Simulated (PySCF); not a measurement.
States of one metal complex from SC-NEVPT2 in the d shell, PySCF, above the ground state:

```csv
2S+1,degeneracy,energy / cm⁻¹,f (electric dipole)
6,1,0,–
4,1,22794,–
4,2,24950,–
4,1,26047,–
4,2,26178,–
4,1,26672,–
4,1,26720,–
4,1,26764,–
4,2,30901,–
4,1,30946,–
4,2,30947,–
4,1,31988,–
```

**Question.** Which of these complexes, all computed at model or optimised geometries, gave the data?
A. [Mn(CN)3]- (d5, trigonal planar)
B. [Mn(SH)4]2- (d5, tetrahedral)
C. [MnF5]3- (d5, trigonal bipyramidal)
D. [Mn(NCS)6]4- (d5, octahedral)

**Answer.** B. [Mn(SH)4]2- (d5, tetrahedral) has 6A (from 6A1), then 4A (from 4T1) at 22794, 4E at 24950 cm⁻¹ (NEVPT2). The others: [MnF5]3- (d5, trigonal bipyramidal) has 6A1', then 4E'' at 22273, 4E' at 26964 cm⁻¹ (NEVPT2); [Mn(NCS)6]4- (d5, octahedral) has 6A (from 6A1g), then 4B (from 4T1g) at 20310, 4B (from 4T1g) at 20337 cm⁻¹ (NEVPT2); [Mn(CN)3]- (d5, trigonal planar) has 6A1', then 4A2'' at 20776, 4E'' at 21609 cm⁻¹ (NEVPT2).

Cost: 4 timed runs behind this (inputs of 6 to 19 atoms) needed 7.9 s to 2.7 min of wall time each, on one thread of various Arm Neoverse and Intel Xeon processors. The hosts were shared, so the times are rough.
